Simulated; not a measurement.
All-electron atom: Cm3+ in [Rn] 5f7.

Calculated with a radial shooting solver on a logarithmic mesh with Libxc functionals: scalar-relativistic Kohn-Sham, BLYP, spin-polarised, spherical densities, finite nucleus; open shells are filled with parallel spins first (spin-orbit coupling, left out, can overturn this in heavy ions); Fermi nuclear charge, rms radius 5.8153 fm.

Energy parts (Ry):
part                        energy
total                  -62398.7813
kinetic                 74668.4049
electron-nucleus      -158943.1380
Hartree                 22897.1596
exchange-correlation    -1021.2078

Orbitals (lengths in bohr, moments of r in powers of bohr; r(90%) holds 90 % of the orbital's charge):
orbital  occ.  eigenvalue (Ry)  r(90%)   <1/r>
1s down     1        -9461.932  0.0238   132.6
1s up       1        -9461.932  0.0238   132.6
2s up       1        -1800.376  0.0841   31.29
2s down     1        -1800.374  0.0841   31.29
2p up       3        -1473.778  0.0830   25.51
2p down     3        -1473.777  0.0830   25.51
3s up       1        -462.3169   0.204   11.49
3s down     1        -462.2553   0.204   11.49
3p up       3        -372.5391   0.215   9.879
3p down     3        -372.4743   0.215   9.880
3d up       5        -299.4547   0.203   9.118
3d down     5        -299.4038   0.203   9.119
4s up       1        -122.1770   0.427   5.030
4s down     1        -122.1370   0.427   5.029
4p up       3        -92.88531   0.467   4.376
4p down     3        -92.85199   0.467   4.376
4d up       5        -65.09982   0.495   3.952
4d down     5        -65.06286   0.495   3.952
4f up       7        -36.30440   0.505   3.613
4f down     7        -36.24531   0.504   3.613
5s up       1        -29.25281   0.865   2.299
5s down     1        -29.05780   0.863   2.308
5p up       3        -20.01845   0.985   1.970
5p down     3        -19.76644   0.982   1.979
5d up       5        -10.74767    1.17   1.648
5d down     5        -10.44831    1.17   1.655
6s up       1         -5.96326    1.89  0.9914
6s down     1         -5.69199    1.92  0.9788
6p up       3         -3.71178    2.36  0.7871
6p down     3         -3.51335    2.41  0.7689
5f up       7         -2.34950    1.89   1.110
5f down     0         -2.05863    1.98   1.088
7s up       0         -1.74575    4.32  0.4110
6d up       0         -1.73648    3.54  0.5261
7s down     0         -1.69774    4.40  0.4019
6d down     0         -1.64566    3.68  0.5034

The highest occupied level is 5f up at -31.967 eV. The density falls to 0.001 e/bohr^3 at r = 3.45 bohr. Summed over all electrons, <r^2> = 50.28 bohr^2, which gives a Langevin (diamagnetic) susceptibility term of -39.8 x 10^-6 cm^3/mol.

The run behind this took 0.41 s (wall time) on one thread (processor not recorded).
